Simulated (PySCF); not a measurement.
Job file and geometry (Å, from PBE0-D3(BJ)/def2-SVP) of an NMR shielding run on `CC[N]=[Ta]([Br])([Br])[Br]`, C$_{2}$H$_{5}$Br$_{3}$NTa, GIAO wB97X-D/pcSseg-1 Ta:def2-TZVP NMR shielding, core potentials past Kr, else non-relativistic, gas phase (PySCF); density fitting, a coarse starting grid and PySCF grid level 2 are the driver's defaults:

```
$ OMP_NUM_THREADS=1 python probes_run.py task.json out

{"job": {"kind": "nmr", "xc": "wB97X-D", "basis": {"default": "pcSseg-1", "Ta": "def2-TZVP"}, "pop": false}, "charge": 0, "multiplicity": 1}
Ta     0.365709    -0.025300    -2.102110
N      0.559675    -0.017809    -0.371313
C      0.570723    -0.004719     1.048170
C     -0.841265     0.009134     1.612802
H      1.127621    -0.888272     1.407891
H      1.136501     0.880845     1.388772
H     -0.819670     0.021666     2.712131
H     -1.387700     0.897713     1.263224
H     -1.396840    -0.881858     1.284295
Br     2.630400    -0.021814    -3.040049
Br    -0.915286     2.004036    -2.580621
Br    -0.914398    -2.056361    -2.572193
```

Problem. What does the program print?

Solution. 
```
coarse grid: 58712 points
cycle   1  E = -7912.9083906757  dE = -2.309e+01  |g| = 1.407e+00  |ddm| = 9.040e+00
cycle   2  E = -7912.8865137069  dE =  2.188e-02  |g| = 9.950e-01  |ddm| = 1.384e+00
cycle   3  E = -7913.0384885707  dE = -1.520e-01  |g| = 3.359e-01  |ddm| = 1.050e+00
cycle   4  E = -7913.0619164390  dE = -2.343e-02  |g| = 1.470e-01  |ddm| = 3.559e-01
cycle   5  E = -7913.0662597618  dE = -4.343e-03  |g| = 3.831e-02  |ddm| = 9.750e-02
cycle   6  E = -7913.0665896299  dE = -3.299e-04  |g| = 6.403e-03  |ddm| = 3.303e-02
cycle   7  E = -7913.0666014482  dE = -1.182e-05  |g| = 1.608e-03  |ddm| = 7.501e-03
cycle   8  E = -7913.0666024565  dE = -1.008e-06  |g| = 4.120e-04  |ddm| = 2.367e-03
final grid: 115048 points
cycle   9  E = -7913.0601652053  dE = -1.517e-04  |g| = 6.727e-03  |ddm| = 9.517e-02
cycle  10  E = -7913.0601437757  dE =  2.143e-05  |g| = 1.201e-02  |ddm| = 1.561e-02
cycle  11  E = -7913.0601750408  dE = -3.127e-05  |g| = 1.288e-03  |ddm| = 7.300e-03
cycle  12  E = -7913.0601753948  dE = -3.540e-07  |g| = 3.191e-04  |ddm| = 1.697e-03
cycle  13  E = -7913.0601754196  dE = -2.479e-08  |g| = 8.343e-05  |ddm| = 4.501e-04
cycle  14  E = -7913.0601754223  dE = -2.681e-09  |g| = 5.358e-05  |ddm| = 1.295e-04
cycle  15  E = -7913.0601754235  dE = -1.208e-09  |g| = 1.185e-05  |ddm| = 9.212e-05
cycle  16  E = -7913.0601754236  dE = -1.346e-10  |g| = 4.521e-06  |ddm| = 2.833e-05
converged SCF energy = -7913.0601754236

GIAO shielding tensors (ppm)
atom      isotropic    diamagn.    paramagn.     s11        s22        s33       span
  0 Ta         nan         nan         nan        nan        nan        nan        nan
  1 N     -166.376     325.382    -491.758   -337.604   -329.478    167.956    505.560
  2 C      124.367     245.238    -120.871     96.983    104.444    171.674     74.691
  3 C      164.903     248.194     -83.292    147.772    164.973    181.963     34.191
  4 H       27.731      28.694      -0.964     23.875     28.110     31.208      7.333
  5 H       27.714      28.743      -1.029     23.859     28.124     31.158      7.299
  6 H       30.271      28.064       2.207     26.440     27.027     37.345     10.905
  7 H       29.619      30.382      -0.763     26.379     28.683     33.796      7.417
  8 H       29.628      30.346      -0.718     26.411     28.661     33.812      7.401
  9 Br    1889.446    3125.394   -1235.947    736.225   2346.944   2585.170   1848.945
 10 Br    1894.859    3126.353   -1231.494    734.938   2346.667   2602.973   1868.035
 11 Br    1894.329    3126.322   -1231.992    735.019   2345.635   2602.333   1867.314
```

Ta is described by an effective core potential, so it has no shielding of its own here; spin–orbit effects on the atoms bonded to it, which can be large, are absent, and the values of these neighbours are rough. Relativistic effects, spin–orbit coupling among them, are left out; they matter for Br and for the light atoms bonded to it.

Size and cost of the density-fitted run: 239 basis functions, 98 s wall time on 1 thread of an Arm Neoverse V1, shared host; peak memory 1.5 GiB.
